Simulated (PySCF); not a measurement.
Exact simulation of a proton spin system

Molecule: `O=[N+]([O-])c1ccccc1O`, C6H5NO3.

Bonds (- single, = double, # triple, : aromatic): O1=N2 1.233 Å, N2-O3 1.205 Å, N2-C4 1.444 Å, C4:C5 1.400 Å, C5:C6 1.381 Å, C6:C7 1.404 Å, C7:C8 1.383 Å, C8:C9 1.407 Å, C9-O10 1.320 Å, C9:C4 1.416 Å. C5 carries H11; C6 carries H12; C7 carries H13; C8 carries H14; O10 carries H15. Formal charges: N2 +1, O3 -1.

- σ from GIAO-PBE/pcSseg-1
- structure optimised with PBE0-D3(BJ)/def2-SVP
- J couplings at B3LYP/pcJ-1 (without the spin–dipole term)
- run in PySCF 2.14
- non-relativistic Hamiltonian, gas phase, single conformer, rapidly exchanging positions averaged

Chemical shifts δ = σref − σ; $^{1}$H (31.20 ppm) vs TMS, all at this level.

Shifts (ppm): H11 8.11, H12 6.83, H13 7.46, H14 7.08.
Couplings (Hz): H11–H12: 9.6; H11–H13: 1.4; H11–H14: 0.4; H12–H13: 7.9; H12–H14: 1.0; H13–H14: 9.5.

The 4-spin Hamiltonian (Zeeman plus full scalar coupling among like nuclei) was diagonalised exactly; lines are Lorentzian, 0.7 Hz wide, and the maxima above 3 % are listed with the tallest set to 100.

(1) Give the $^{1}$H peak list of this spin system at 300 MHz.

(2) And at 500 MHz?

(3) Among coupled protons with different shifts, which pair is furthest from first order, and how does the field change that?

Results:

(1) 
Hz from δ = 0 (height): 2438.5 (81), 2437.2 (82), 2428.8 (85), 2427.7 (86), 2247.7 (48), 2246.2 (47), 2239.8 (55), 2238.2 (98), 2236.8 (58), 2230.3 (61), 2228.9 (61), 2128.9 (97), 2128.2 (100), 2119.4 (83), 2118.7 (84), 2058.1 (61), 2057.1 (60), 2050.2 (59), 2049.2 (67), 2048.5 (70), 2047.5 (60), 2040.6 (53), 2039.6 (52)

(2) 
δ in ppm (height): 8.121 (83), 8.118 (84), 8.102 (86), 8.099 (86), 7.479 (51), 7.476 (50), 7.463 (56), 7.460 (100), 7.457 (59), 7.444 (59), 7.441 (58), 7.090 (96), 7.089 (97), 7.071 (88), 7.070 (87), 6.848 (60), 6.846 (59), 6.832 (60), 6.830 (69), 6.829 (70), 6.827 (60), 6.813 (55), 6.811 (54)

(3) H13 and H14: Δν/J is about 12.0 at 300 MHz (close to first order) and 20.0 at 500 MHz (close to first order). J in Hz doesn't depend on the field, while Δν in Hz grows in proportion to it.

OH/NH shifts are gas-phase values; hydrogen bonding in solution moves them, usually downfield. Unscaled 3J(H,H) at this level run about 10 % above measured values.

Wall-clock times with 15 atoms in the input: PBE/pcSseg-1 NMR shielding, 44 s; B3LYP/pcJ-1 indirect spin-spin coupling, 63 s. They ran on one thread of Arm Neoverse V1. This isn't a like-for-like benchmark. The hosts were shared, so the times are rough.
